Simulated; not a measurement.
One start relaxed at several levels (unnamed code in def2-TZVP; correlated levels with the program's default frozen cores; the program runs unrestricted): [Li(Me)]+, multiplicity 2.

```xyz
5

Li    -1.2856    -0.7361    -1.0618
C      0.0880     0.0352     0.0627
H      0.6945    -0.6637     0.6160
H     -0.3196     0.6956     0.8329
H      0.8227     0.6689    -0.4498
```
Charge +1, spin multiplicity 2.

CCSD(T) started from a stationary point reached with PBE0/def2-TZVP. Bonds are judged by distance (1.2 times the sum of covalent radii, 1.32 for bridging hydrogen, 1.5 where pieces are held stiffly; atoms across a flat four-ring of two O, N, S or halogen bridges, and doubly bridged s-block atoms, are not joined).

The multiplicity alone is fixed; the levels may sit in different spatial states.

```csv
level,first stationary point,lowering from it (kcal/mol),final structure,point group,C–Li bonds (Å),C–H bonds (Å),lowest mode (cm⁻¹),"rough cost (core-s, shared machine)"
PBE,minimum,0.0,same bonds,C3v,2.282,1.093,236,30
r2SCAN,minimum,0.0,same bonds,C3v,2.291,1.085,243,60
B3LYP (VWN5),minimum,0.0,same bonds,C3v,2.281,1.085,246,40
PBE0,minimum,0.0,same bonds,C3v,2.263,1.086,238,40
CCSD(T),minimum,0.0,same bonds,C3v,___,___,___,400 (from a pre-relaxed start)
```

Q: Estimate the withheld CCSD(T) entries.

A: 
- CCSD(T), C–Li bonds (Å): 2.294
- CCSD(T), C–H bonds (Å): 1.087
- CCSD(T), lowest mode (cm⁻¹): 256

No other multiplicity that converged ends lower.
PBE, B3LYP (VWN5), PBE0: At the end point <S²> = 0.75.
r2SCAN: At the end point <S²> = 0.76.
CCSD(T): At the end point <S²> of the reference = 0.76.
CCSD(T): Frozen core orbitals: 1, fewer than the noble-gas cores hold.
